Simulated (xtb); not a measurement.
xtb input (GFN2-xTB):

```bash
xtb mol.xyz --gfn 2 --ohess tight --chrg -1 --uhf 1
```
mol.xyz:
```
3

Sn    -0.02752266    -0.02597756     1.05810616
Cl     1.13232059     1.35420903    -0.53714576
Cl    -1.19570405    -1.35792109    -0.54940957
```

End of the output:

```
optimized geometry written to: xtbopt.xyz

           -------------------------------------------------
          | TOTAL ENERGY              -11.530585519219 Eh   |
          | TOTAL ENTHALPY            -11.523750209968 Eh   |
          | TOTAL FREE ENERGY         -11.559590709503 Eh   |
          | GRADIENT NORM               0.000016028751 Eh/α |
          | HOMO-LUMO GAP               2.013561626458 eV   |
           -------------------------------------------------

------------------------------------------------------------------------
------------------------------------------------------------------------
 total:
 SCF:
 ANC optimizer:
 analytical hessian:
```
